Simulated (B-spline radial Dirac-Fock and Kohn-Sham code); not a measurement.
## Radiative decay of the L3 hole in At⁵⁺

System: At⁵⁺ in the configuration [Xe] 4f14 5d10 6s2.

Input of the calculation (task.json; shells as n, l, electrons):

```json
{"items": [{
  "Z": 85,
  "q": 5,
  "cfg": [[1, 0, 2], [2, 0, 2], [2, 1, 6], [3, 0, 2], [3, 1, 6], [3, 2, 10], [4, 0, 2], [4, 1, 6], [4, 2, 10], [4, 3, 14], [5, 0, 2], [5, 1, 6], [5, 2, 10], [6, 0, 2]],
  "A": 210,
  "rrms": 5.5391,
  "do": ["binding", "quiet", "decay"],
  "holes": ["K", "L1", "L2", "L3", "M1", "M2", "M3", "M4", "M5", "N1", "N2", "N3", "N4", "N5", "N6", "N7"]
}]}
```

Launch: `python xray_run.py task.json out`

These are calculated numbers from a B-spline atomic structure program; the model is independent-particle rates on relativistic LDA orbitals of the hole state (multipoles up to L = 3, Coulomb Auger matrix elements, transition energies from Dirac-Fock).

| line | multipole | energy (eV) | width (meV) | share (%) |
| --- | --- | --- | --- | --- |
| Lℓ (L3-M1) | E1 | 9887.6 | 101 | 4.13 |
| L3-M2 | E2 | 10206.2 | 1.23 | 0.0501 |
| L3-M3 | E2 | 10791.3 | 1.11 | 0.0453 |
| Lα2 (L3-M4) | E1 | 11303.9 | 193 | 7.86 |
| Lα1 (L3-M5) | E1 | 11425.0 | 1700 | 69.1 |
| Lβ6 (L3-N1) | E1 | 13161.9 | 25.5 | 1.04 |
| Lβ15 (L3-N4) | E1 | 13676.3 | 36.6 | 1.49 |
| Lβ2 (L3-N5) | E1 | 13703.7 | 332 | 13.5 |
| L3-N7 | E2 | 14008.1 | 1.95 | 0.0794 |
| Lβ7 (L3-O1) | E1 | 14009.5 | 5.93 | 0.242 |
| L3-O4 | E1 | 14168.7 | 5.68 | 0.231 |
| Lβ5 (L3-O5) | E1 | 14172.7 | 51.4 | 2.09 |
| L3-P1 | E1 | 14201.3 | 1.21 | 0.0494 |

The listed lines hold 100.0 % of the radiative rate. The radiative width is 2.46 eV in the length form and 2.49 eV in the velocity form; the two differ because the transition energies are not eigenvalue differences of the potential that gave the orbitals.
